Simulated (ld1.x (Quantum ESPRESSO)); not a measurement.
**u(r) = r·R(r): atom against pseudo-atom (francium)**

Columns: radius, all-electron u(r) and pseudo u(r) of the 7p shell (level -0.61 eV) of francium in the configuration [Rn] 7s1 7p0; PBE, scalar-relativistic, TM scheme, ld1.x (Quantum ESPRESSO) 7.5.

```json
{"r (bohr)": "0.210", "all-electron": "0.0220", "pseudo": "-0.0061"}
{"r (bohr)": "0.420", "all-electron": "0.0036", "pseudo": "-0.0230"}
{"r (bohr)": "0.630", "all-electron": "-0.0784", "pseudo": "-0.0464"}
{"r (bohr)": "0.840", "all-electron": "-0.0520", "pseudo": "-0.0707"}
{"r (bohr)": "1.050", "all-electron": "0.0208", "pseudo": "-0.0904"}
{"r (bohr)": "1.260", "all-electron": "0.0866", "pseudo": "-0.1019"}
{"r (bohr)": "1.470", "all-electron": "0.1273", "pseudo": "-0.1047"}
{"r (bohr)": "1.680", "all-electron": "0.1424", "pseudo": "-0.1008"}
{"r (bohr)": "1.890", "all-electron": "0.1370", "pseudo": "-0.0933"}
{"r (bohr)": "2.100", "all-electron": "0.1169", "pseudo": "-0.0854"}
{"r (bohr)": "2.310", "all-electron": "0.0873", "pseudo": "-0.0793"}
{"r (bohr)": "2.520", "all-electron": "0.0522", "pseudo": "-0.0764"}
{"r (bohr)": "2.730", "all-electron": "0.0144", "pseudo": "-0.0777"}
{"r (bohr)": "2.940", "all-electron": "-0.0239", "pseudo": "-0.0838"}
{"r (bohr)": "3.150", "all-electron": "-0.0616", "pseudo": "-0.0955"}
{"r (bohr)": "3.360", "all-electron": "-0.0977", "pseudo": "-0.1134"}
{"r (bohr)": "3.570", "all-electron": "-0.1318", "pseudo": "-0.1370"}
{"r (bohr)": "3.780", "all-electron": "-0.1636", "pseudo": "-0.1646"}
{"r (bohr)": "3.990", "all-electron": "-0.1930", "pseudo": "-0.1931"}
{"r (bohr)": "4.200", "all-electron": "-0.2200", "pseudo": "-0.2200"}
{"r (bohr)": "4.410", "all-electron": "-0.2445", "pseudo": "-0.2445"}
{"r (bohr)": "4.620", "all-electron": "-0.2667", "pseudo": "-0.2667"}
{"r (bohr)": "4.830", "all-electron": "-0.2866", "pseudo": "-0.2866"}
{"r (bohr)": "5.040", "all-electron": "-0.3043", "pseudo": "-0.3043"}
{"r (bohr)": "5.250", "all-electron": "-0.3198", "pseudo": "-0.3198"}
{"r (bohr)": "5.460", "all-electron": "-0.3332", "pseudo": "-0.3332"}
```

Q: How many radial nodes do the two functions have?

A: The all-electron 7p function has n − l − 1 = 5 (the table is too coarse to show those close to the nucleus); the pseudo-wave has 0, since the states of the same l below it are removed with the core.

Q: At about which radius was the pseudo-wave matched?

A: 4.20 bohr, where the columns begin to agree (steps of 0.21 bohr).

Q: Is the pseudo-wave norm-conserving?

A: Yes: the TM scheme keeps the norm inside the radius equal to the all-electron one, which fixes the energy derivative of the logarithmic derivative at the level.

Time and hardware: the calculation behind this took 2.6 s on one thread (processor not recorded).
